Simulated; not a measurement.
Values are calculated unless marked as measured or tabulated.
All-electron atom: Np+ in [Rn] 5f4 6d1 7s1. Code: a radial shooting solver on a logarithmic mesh with Libxc functionals. Model: scalar-relativistic Kohn-Sham, PBE, spin-polarised, spherical densities, finite nucleus; open shells are filled with parallel spins first (spin-orbit coupling, left out, can overturn this in heavy ions); Fermi nuclear charge, rms radius 5.7436 fm.

Radial electron density D(r) = 4 pi r^2 rho(r):

```
   r/bohr * D(r) (the largest magnitude, 181, reaches the edge; | marks zero)
 0.001903 |              *
 0.002621 |                     *
 0.003609 |                            *
 0.004931 |                                  *
  0.00679 |                                       *
 0.009351 |                                        *
  0.01277 |                                     *
  0.01759 |                                   *
  0.02403 |                                        *
   0.0331 |                                                   *
  0.04558 |                                                      *
  0.06227 |                                             *
  0.08575 |                                             *
   0.1181 |                                                     *
   0.1613 |                                        *
   0.2222 |                                 *
   0.3035 |                                     *
    0.418 |                      *
   0.5756 |            *
   0.7864 |         *
    1.083 |     *
     1.48 |  *
    2.038 | *
    2.806 |*
    3.833 *
    5.279 *
     7.27 *
    9.932 *
```

D(r) has 4 maxima, at r = 0.00843, 0.0417, 0.116, 0.287 bohr, and minima at 0.0170, 0.0737, 0.205 bohr, inside which lie 1.84, 10.84, 30.09 electrons.

Run time: the calculation behind this took 0.25 s on one thread (processor not recorded).
